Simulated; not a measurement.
`C[O][In]([F])[Cl]` + HBr → `C[O][In]([Cl])[Br]` + H–F at 400 K and 1 bar (ligand exchange at the In–F bond).

Computed with an electronic-structure code on PBE0-D4/def2-TZVP structures; ΔE is electronic, products minus reactants. CBS: MP2 limit from def2 TZ/QZ plus the TZ coupled-cluster correction, frozen cores. This one scheme is used for every species. Elements past krypton have def2 core potentials. For Br, In outer-core shells are correlated without core-valence functions, which leaves a few kJ/mol of doubt a bond. Scalar relativity is left out up to krypton. One conformer a species, not always the lowest.

```json
{"species": "`C[O][In]([F])[Cl]`", "CCSD(T)/CBS energy (Eh)": "-864.49222", "H − E (kJ/mol)": "149.6", "S (J/(mol·K))": "424.3"}
{"species": "HBr", "CCSD(T)/CBS energy (Eh)": "-2573.91920", "H − E (kJ/mol)": "27.6", "S (J/(mol·K))": "207.2"}
{"species": "`C[O][In]([Cl])[Br]`", "CCSD(T)/CBS energy (Eh)": "-3338.04885", "H − E (kJ/mol)": "148.4", "S (J/(mol·K))": "447.4"}
{"species": "H–F", "CCSD(T)/CBS energy (Eh)": "-100.39570", "H − E (kJ/mol)": "36.5", "S (J/(mol·K))": "182.2"}
```

H − E and S are ideal-gas, rigid-rotor, harmonic terms from PBE0-D4/def2-TZVP, for one conformer and one mirror image of each species. 1 Eh = 2625.50 kJ/mol, R = 8.31446 J/(mol·K).

Problem. By hand: ΔE, ΔH, ΔS and ΔG.

Solution. ΔE = (-3338.04885) + (-100.39570) − (-864.49222) − (-2573.91920) = -0.03313 Eh = -87.0 kJ/mol. Δ(H − E) = 148.4 + 36.5 − 149.6 − 27.6 = 7.7, so ΔH = -79.3 kJ/mol. ΔS = 447.4 + 182.2 − 424.3 − 207.2 = -1.9 J/(mol·K). ΔG = -79.3 − 400 × (-1.9)/1000 = -78.5 kJ/mol.

Problem. By hand: the equilibrium constant, and the temperature at which ΔG would vanish if ΔH and ΔS stayed fixed.

Solution. log₁₀ K = −ΔG/(RT ln 10) = 10.3. ΔG = 0 at ΔH/ΔS = 41737 K, far beyond where these terms or the molecules hold.

The number of gas molecules stays the same, so ΔS is small and ΔH decides. A doubt of 5 kJ/mol in ΔE shifts log₁₀ K by 0.7 here. Other conformers and mirror images would add mixing entropy, several J/(mol·K) or more a flexible species. Modes under 60 cm⁻¹, often nearly free rotors, make the harmonic entropy too high. These are equilibria of isolated gas molecules and say nothing of rates. Largest T1 diagnostic: 0.016 (customary marks: 0.02 for closed shells, 0.045 for open ones).

Wall-clock times of runs on species here (2 to 8 atoms): PBE0-D4/def2-TZVP relaxation (4 runs), 0.76 to 32 s each on 2 to 4 threads, plus one NVIDIA H100 GPU for one of the runs; PBE0-D4/def2-TZVP vibrational analysis (4 runs), 1.2 s to 2.2 min each on 2 to 4 threads, plus one NVIDIA H100 GPU for one of the runs. They ran on AMD EPYC 7R13 or Arm Neoverse V1 (where recorded). Some hosts and some GPUs were shared, so the times are rough. The program was a development build.
